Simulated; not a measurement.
Polarisabilities and homonuclear dispersion coefficients (atomic units). Calculated with a radial shooting solver on a logarithmic mesh with Libxc functionals: scalar-relativistic Kohn-Sham, exchange-only LDA, spin-polarised, spherical densities, finite nucleus; open shells are filled with parallel spins first (spin-orbit coupling, left out, can overturn this in heavy ions); Fermi nuclear charge, rms radius of each element as measured or else 0.836 A^(1/3) + 0.57 fm. Response by self-consistent Sternheimer equations with the Hartree and adiabatic exchange-only LDA kernel, the relativistic mass of each level held fixed and spin-orbit coupling left out. For heavy and open-shell atoms this level of theory can miss by tens of per cent. "Uncoupled" leaves out the induced potential. Quadrupole and octupole values are given only where no p, d or f shell is open.

species       configuration  alpha1 (bohr^3)  alpha1, uncoupled  alpha2 (bohr^5)  alpha3 (bohr^7)     C6     C8  recommended alpha1
Si             [Ne] 3s2 3p2            47.41              69.40                -                -  400.0      -        37.3 +/- 0.7
Ni+                [Ar] 3d9            10.16              14.13                -                -  35.97      -                   -
Tm2+              [Xe] 4f13            8.535              22.24                -                -  40.63      -                   -
No+           [Rn] 5f14 7s1            45.50              72.26            612.7             6944  378.2  21800                   -
Te+       [Kr] 4d10 5s2 5p3            23.28              37.81                -                -  199.9      -                   -
Hg+      [Xe] 4f14 5d10 6s1            19.28              34.93            104.2             1049  146.9   3824                   -
Sr+                [Kr] 5s1            87.55              113.3             1629            18360  740.7  60510                   -
As3+          [Ar] 3d10 4s2            6.583              11.40            14.55            60.32  20.60  284.6                   -
Pd                [Kr] 4d10            35.02              58.74            873.6             9033  255.8  12300       26.14 +/- 0.1

Recommended values: Schwerdtfeger and Nagle, table of static dipole polarisabilities (2023 update), measured or computed.

Time and hardware: 9 timed runs behind this took 0.45 to 2.5 s of wall time each (median 1.1 s), on one thread (processor not recorded).
